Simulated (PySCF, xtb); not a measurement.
ethylene glycol (C₂H₆O₂), SMILES OCCO.

GFN2-xTB (xtb 6.7.1) at its own geometry gives an orbital gap of 11.90 eV and a dipole moment of 2.84 D.

Coordinates come from a PBE0-D3(BJ)/def2-SVP optimisation. Other conformers were not sampled.

Problem. What does r2SCAN/def2-TZVP (PySCF) give? (An estimate is asked for; the answer gives what the named calculation found.)

Solution. gap 7.08 eV (levels -6.38 and 0.70 eV), dipole 2.53 D.
